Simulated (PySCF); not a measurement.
**A survey of $^{15}$N NMR shifts**

- NMR shieldings at PBE0/pcSseg-1/GIAO
- GFN2-xTB geometry
- program: PySCF 2.14
- one computed conformer, no relativistic terms, isolated molecule, averaged over atoms made equivalent by symmetry, fast rotation or ring inversion

Shieldings were converted by a linear fit to measured shifts: $^{15}$N: δ = -148.07 − 0.921σ (rms 6.3 ppm, 71 shifts vs CH3NO2, solution or neat liquid). A few per cent of atoms miss by over 2 rms, more outside the fitted compound classes.

Question: Give the $^{15}$N shifts of `O=Cc1cc(F)cnn1`, `C=C(Cl)C[C@H](C#N)SC`, `CCc1snc(C)c1Cl`, `N#Cc1pcccp1`, `CSCC/C(Cl)=C\C#N`, `Cc1nc(C#N)c(F)o1`, `C=C(Cl)SC[C@H](C)C#N`.

Answer: 
```tsv
compound	environment	δ (ppm)
[O:1]=[CH:2][c:3]1[cH:4][c:5]([F:6])[cH:7][n:8][n:9]1	N8: pyridine-type ring nitrogen	43.7
[O:1]=[CH:2][c:3]1[cH:4][c:5]([F:6])[cH:7][n:8][n:9]1	N9: pyridine-type ring nitrogen	37.2
C=C(Cl)C[C@H](C#N)SC	nitrile nitrogen	-111.7
CCc1snc(C)c1Cl	pyridine-type nitrogen of an azole	-101.8
N#Cc1pcccp1	nitrile nitrogen	-75.5
CSCC/C(Cl)=C\C#N	nitrile nitrogen	-92.0
[CH3:1][c:2]1[n:3][c:4]([C:5]#[N:6])[c:7]([F:8])[o:9]1	N6: nitrile nitrogen	-91.3
[CH3:1][c:2]1[n:3][c:4]([C:5]#[N:6])[c:7]([F:8])[o:9]1	N3: pyridine-type nitrogen of an azole	-118.6
C=C(Cl)SC[C@H](C)C#N	nitrile nitrogen	-118.0
```

Cost: 7 timed runs behind this (PBE0/pcSseg-1 NMR shielding; inputs of 11 to 17 atoms) took 26 to 82 s of wall time each (median 61 s), on one thread of various Arm Neoverse and Intel Xeon processors (where recorded). Some hosts were shared, so the times are rough.
